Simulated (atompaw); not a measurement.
## Scattering properties, PAW (atompaw) potential for fluorine

* Element: fluorine
* Generator: atompaw 4.2.0.5
* Type: PAW
* Functional: PBEsol
* Relativity: scalar-relativistic
* Frozen core: [He]
* Valence charge: 7
* Reference configuration: 2s2 2p5
* Partial waves: 2s (bound): rc 1.25 bohr; 2s channel at 0.95 Ry: rc 0.90 bohr; 2p (bound): rc 1.25 bohr; 2p channel at -0.45 Ry: rc 1.25 bohr
* Local potential: ultrasoft scheme with l = 2 at -0.5 Ry, radius 0.95 bohr
* Core correction: smooth core density matched at 1.05 bohr
* Augmentation charge: sinc compensation charge, radius 1.10 bohr; PAW radius 1.25 bohr; waves and projectors: custom polynom vanderbiltortho

The phase is arctan(r·u′/u) with u = r·R(r), unwrapped; energies in Ry, scanned from -4 to 5 Ry. A pole is an energy at which the radial function vanishes at the test radius. The pseudo phase is shifted by a multiple of π to meet the all-electron one at the reference energy, and phase errors are pseudo minus all-electron; the curves can meet again beyond the range given. Levels narrower than the energy grid can be missing from the lists of poles.

| channel | radius (bohr) | reference energy (Ry) | poles, all-electron | poles, pseudo | unbroken range about the reference energy with phases within 0.05 rad | phase error 1 Ry above the reference energy (rad) |
| --- | --- | --- | --- | --- | --- | --- |
| s | 1.25 | -2.18 | 0.77 | 0.77 | the whole range | +0.000 |
| p | 1.25 | -0.81 | 1.63 | 1.63 | the whole range | +0.000 |

Phases in the s channel:

```json
{"E (Ry)": "-4.00", "all-electron": "0.635", "pseudo": "0.635"}
{"E (Ry)": "-3.76", "all-electron": "0.505", "pseudo": "0.505"}
{"E (Ry)": "-3.52", "all-electron": "0.340", "pseudo": "0.340"}
{"E (Ry)": "-3.28", "all-electron": "0.135", "pseudo": "0.135"}
{"E (Ry)": "-3.04", "all-electron": "-0.104", "pseudo": "-0.104"}
{"E (Ry)": "-2.80", "all-electron": "-0.355", "pseudo": "-0.355"}
{"E (Ry)": "-2.56", "all-electron": "-0.590", "pseudo": "-0.590"}
{"E (Ry)": "-2.32", "all-electron": "-0.789", "pseudo": "-0.789"}
{"E (Ry)": "-2.08", "all-electron": "-0.949", "pseudo": "-0.949"}
{"E (Ry)": "-1.84", "all-electron": "-1.074", "pseudo": "-1.074"}
{"E (Ry)": "-1.60", "all-electron": "-1.173", "pseudo": "-1.173"}
{"E (Ry)": "-1.36", "all-electron": "-1.251", "pseudo": "-1.251"}
{"E (Ry)": "-1.12", "all-electron": "-1.314", "pseudo": "-1.314"}
{"E (Ry)": "-0.88", "all-electron": "-1.366", "pseudo": "-1.366"}
{"E (Ry)": "-0.64", "all-electron": "-1.410", "pseudo": "-1.410"}
{"E (Ry)": "-0.40", "all-electron": "-1.447", "pseudo": "-1.447"}
{"E (Ry)": "-0.16", "all-electron": "-1.479", "pseudo": "-1.479"}
{"E (Ry)": "0.08", "all-electron": "-1.507", "pseudo": "-1.507"}
{"E (Ry)": "0.32", "all-electron": "-1.531", "pseudo": "-1.531"}
{"E (Ry)": "0.56", "all-electron": "-1.554", "pseudo": "-1.554"}
{"E (Ry)": "0.80", "all-electron": "-1.574", "pseudo": "-1.574"}
{"E (Ry)": "1.04", "all-electron": "-1.592", "pseudo": "-1.592"}
{"E (Ry)": "1.28", "all-electron": "-1.609", "pseudo": "-1.609"}
{"E (Ry)": "1.52", "all-electron": "-1.625", "pseudo": "-1.625"}
{"E (Ry)": "1.76", "all-electron": "-1.639", "pseudo": "-1.639"}
{"E (Ry)": "2.00", "all-electron": "-1.653", "pseudo": "-1.653"}
{"E (Ry)": "2.24", "all-electron": "-1.667", "pseudo": "-1.667"}
{"E (Ry)": "2.48", "all-electron": "-1.679", "pseudo": "-1.679"}
{"E (Ry)": "2.72", "all-electron": "-1.692", "pseudo": "-1.692"}
{"E (Ry)": "2.96", "all-electron": "-1.704", "pseudo": "-1.704"}
{"E (Ry)": "3.20", "all-electron": "-1.716", "pseudo": "-1.716"}
{"E (Ry)": "3.44", "all-electron": "-1.727", "pseudo": "-1.727"}
{"E (Ry)": "3.68", "all-electron": "-1.739", "pseudo": "-1.739"}
{"E (Ry)": "3.92", "all-electron": "-1.751", "pseudo": "-1.751"}
{"E (Ry)": "4.16", "all-electron": "-1.762", "pseudo": "-1.762"}
{"E (Ry)": "4.40", "all-electron": "-1.774", "pseudo": "-1.774"}
{"E (Ry)": "4.64", "all-electron": "-1.786", "pseudo": "-1.786"}
{"E (Ry)": "4.88", "all-electron": "-1.798", "pseudo": "-1.798"}
```

Run time: the atompaw run behind this took 1.9 s on one thread (processor not recorded).
